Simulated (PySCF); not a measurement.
BrSn (SMILES [Br][Sn+]), charge +1, singlet, geometry from GFN2-xTB (such geometries of metal compounds can be far from the true shape) (all electrons, no relativity); PySCF with HF/3-21G.

Starting point, a job that works:

Input for PySCF:
```python
from pyscf import gto, scf

mol = gto.M(
    atom='''
Sn   -0.00000000   -0.00000000   -1.02177704
Br    0.00000000    0.00000000    1.45968148
''',
    basis='3-21g',
    charge=1,
    verbose=5,
)

mf = scf.RHF(mol)
mf.kernel()
```

It converges to -8556.12188 Eh.

Edit:
```diff
     charge=1,
+    max_memory=4,
 )
```

Predict the outcome of the edited job.

max_memory was typed in GB, but PySCF reads MB. The program accepts it and gives the same energy as the correct input, -8556.12188 Eh, so here the slip does no harm.

Edit:
```diff
     basis='3-21g',
-    charge=1,
+    charge=2,
 )
```

What happens when this is run?

The charge was typed as 2. The program stops before any SCF cycle: `RuntimeError: Electron number 83 and spin 0 are not consistent`.

Edit:
```diff
-Br    0.00000000    0.00000000    1.45968148
+Br    0.00000000    0.00000000
 ''',
```

Predict the outcome of the edited job.

The z coordinate of atom 2 was lost. The program stops before any SCF cycle: `ValueError: Coordinates error in Br    0.00000000    0.00000000`.

Edit:
```diff
+Br    0.00000000    0.00000000    1.45968148
```

What happens when this is run?

The line of atom 2 was pasted twice. The program stops before any SCF cycle: `RuntimeError: Electron number 119 and spin 0 are not consistent`.
